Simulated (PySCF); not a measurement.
Someone meant to run M062X/6-311G** (PySCF) on H6BP, charge +1, doublet, at a GFN2-xTB geometry (a state made from the parent by changing its charge; the spin is typed, not shown lowest).

PySCF was given this input:
```python
from pyscf import gto, scf, dft

mol = gto.M(
    atom='''
B 
H  1 1.198516
H  1 1.194943 2 96.510851
H  1 1.194943 3 128.231242 2 103.603376
P  1 1.899031 4 106.183266 2 129.664170
H  5 1.378782 1 115.706427 4 -171.320398
H  5 1.376935 6 102.113526 1 126.256665
H  5 1.378782 7 102.113526 6 -107.174164
''',
    basis='6-311g**',
    charge=1,
    spin=1,
    verbose=3,
)

mf = dft.UKS(mol)
mf0 = mf
mf = mf0.density_fit(auxbasis='def2-universal-jkfit')
mf0.xc = 'm062x'
mf.kernel()
```

It wrote (shortened):

```
converged SCF energy = -367.820930585914  <S^2> = 0.75158633  2S+1 = 2.0015857
```

Question: Diagnose this run.

Answer: xc was set on the first object after density_fit() had made a second one. The run ends without an error, but with the wrong result: -367.82093 Eh against -369.37346 Eh for the correct input (974.2 kcal/mol). Signs: functional in use LDA,VWN in place of m062x. Mend: set xc ahead of density_fit(), or leave density fitting out, as below and in the correct run quoted.
```diff
 mf = dft.UKS(mol)
-mf0 = mf
-mf = mf0.density_fit(auxbasis='def2-universal-jkfit')
-mf0.xc = 'm062x'
+mf.xc = 'm062x'
 mf.kernel()
```
